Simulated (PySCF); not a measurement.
A species of formula C8H12 has this rotational fingerprint, computed with PBE0/def2-SVPD in PySCF (dipole) on a GFN2-xTB geometry, gas phase:

* Rotational constants: A = 4143, B = 1344, C = 1303 MHz
* Dipole components: |μa| = 0.13 D, |μb| = 0.23 D, |μc| = 0.04 D
* Inertial defect: -110.02 u·Å²
* κ: -0.97

**Question.** Which structure is it? (One computed conformer of each.)
A. `[CH3:1][C:2]1=[CH:3][CH:4]=[CH:5][C@@H:6]([CH3:7])[CH2:8]1` with C2–C3–C4–C5 -13°, C4–C5–C6–C7 -91°, C5–C6–C8–C2 -44°, C1–C2–C8–C6 -151°
B. `[CH2:1]=[CH:2][C:3](=[CH2:4])[CH:5]=[C:6]([CH3:7])[CH3:8]` with C1–C2–C3–C4 169°, C2–C3–C5–C6 -64°
C. `[CH2:1]=[CH:2][CH2:3][C:4](=[CH2:5])/[CH:6]=[CH:7]\[CH3:8]` with C1–C2–C3–C4 -123°, C2–C3–C4–C5 32°, C3–C4–C6–C7 -29°
D. `[CH3:1][CH:2]([CH3:3])[C:4]1=[CH:5][CH2:6][CH:7]=[CH:8]1` with C1–C2–C4–C5 116°
E. `[CH2:1]=[CH:2][C:3](=[CH2:4])[CH:5]1[CH2:6][CH2:7][CH2:8]1` with C1–C2–C3–C4 -168°, C2–C3–C5–C6 59°, C3–C5–C6–C7 137°, C5–C6–C7–C8 -14°, C6–C7–C8–C5 14°, C3–C5–C8–C7 -135°

**Answer.** D. It is CC(C)C1=CCC=C1, a near-prolate asymmetric top. The candidates at the same level (rigid rotor, commonest isotopes):

| SMILES | A (MHz) | B (MHz) | C (MHz) | μa (D) | μb (D) | μc (D) | Δ (u·Å²) | point group | rotor |
| --- | --- | --- | --- | --- | --- | --- | --- | --- | --- |
| C=CC(=C)C1CCC1 | 3340 | 1619 | 1177 | 0.30 | 0.14 | 0.10 | -34.22 | C1 | asymmetric top |
| CC(C)C1=CCC=C1 | 4143 | 1344 | 1303 | 0.13 | 0.23 | 0.04 | -110.02 | near Cs | near-prolate asymmetric top |
| C=CC(=C)C=C(C)C | 2928 | 1467 | 1198 | 0.59 | 0.19 | 0.20 | -95.04 | C1 | asymmetric top |
| CC1=CC=C[C@@H](C)C1 | 3098 | 1895 | 1415 | 0.21 | 0.60 | 0.14 | -72.75 | C1 | asymmetric top |
| C=CCC(=C)/C=C\C | 3520 | 1183 | 938.5 | 0.44 | 0.51 | 0.00 | -32.22 | C1 | asymmetric top |

`C=CC(=C)C1CCC1` has B 20 % too high; `C=CC(=C)C=C(C)C` has A 29 % too low; `CC1=CC=C[C@@H](C)C1` has B 41 % too high; `C=CCC(=C)/C=C\C` has C 28 % too low. No structure here is proved a minimum.

Run times: 5 timed runs behind this (TDDFT PBE0/def2-SVPD; inputs of 20 atoms) needed 39 to 68 s of wall time each (median 58 s), on one thread of various AMD EPYC, Arm Neoverse and Intel Xeon processors. The hosts were shared, so the times are rough.
